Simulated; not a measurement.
Results of a calculation; reference values are marked as such.
No10+, configuration [Rn] 5f6 (the NIST ground configuration). Level of theory: scalar-relativistic Kohn-Sham, PBEsol, spin-polarised, spherical densities, finite nucleus; open shells are filled with parallel spins first (spin-orbit coupling, left out, can overturn this in heavy ions); Fermi nuclear charge, rms radius 5.9 fm (estimated from 0.836 A^(1/3) + 0.57 fm) (a radial shooting solver on a logarithmic mesh with Libxc functionals).

Normalised radial functions P(r) = r R(r), r in bohr:

r          5d down    5f up
0.0005693   0.0000   0.0000
0.0006575   0.0000   0.0000
0.0007654   0.0000   0.0000
0.0008839   0.0000   0.0000
0.001021    0.0001   0.0000
0.001179    0.0001   0.0000
0.001362    0.0001   0.0000
0.001585    0.0002   0.0000
0.001831    0.0002   0.0000
0.002114    0.0004   0.0000
0.002442    0.0005   0.0000
0.00282     0.0007   0.0000
0.003256    0.0011   0.0000
0.003791    0.0016   0.0000
0.004378    0.0023   0.0000
0.005056    0.0034   0.0000
0.005839    0.0049   0.0000
0.006744    0.0070   0.0001
0.007851    0.0103   0.0001
0.009067    0.0148   0.0002
0.01047     0.0211   0.0004
0.01209     0.0299   0.0006
0.01397     0.0420   0.0011
0.01626     0.0597   0.0018
0.01878     0.0824   0.0029
0.02169     0.1125   0.0048
0.02504     0.1512   0.0077
0.02892     0.1999   0.0123
0.03367     0.2626   0.0200
0.03889     0.3317   0.0311
0.04491     0.4071   0.0476
0.05186     0.4824   0.0715
0.0599      0.5473   0.1053
0.06917     0.5875   0.1513
0.08053     0.5840   0.2155
0.093       0.5186   0.2916
0.1074      0.3795   0.3809
0.124       0.1650   0.4774
0.1433     -0.1085   0.5703
0.1668     -0.4185   0.6467
0.1926     -0.6710   0.6774
0.2224     -0.8141   0.6461
0.2569     -0.7891   0.5358
0.2967     -0.5689   0.3401
0.3454     -0.1479   0.0503
0.3989      0.3544  -0.2759
0.4606      0.8491  -0.6109
0.532       1.2263  -0.9061
0.6144      1.4094  -1.1162
0.7153      1.3734  -1.2136
0.826       1.1682  -1.1830
0.954       0.8781  -1.0524
1.102       0.5840  -0.8567
1.272       0.3418  -0.6364
1.469       0.1739  -0.4282
1.711       0.0718  -0.2497
1.976       0.0259  -0.1315
2.282       0.0076  -0.0600
2.635       0.0018  -0.0232
3.043       0.0003  -0.0073
3.543       0.0000  -0.0017
4.091       0.0000  -0.0003
4.725       0.0000  0.0000

5d down: eigenvalue -328.59 eV, 2 radial nodes at r = 0.136, 0.361 bohr, <r> = 0.694 bohr, 90 % of the charge inside 1.00 bohr. 5f up: eigenvalue -182.62 eV, 1 radial node at r = 0.354 bohr, <r> = 0.845 bohr, 90 % of the charge inside 1.26 bohr.

Time and hardware: the calculation behind this took 0.44 s of wall time on one thread (processor not recorded).
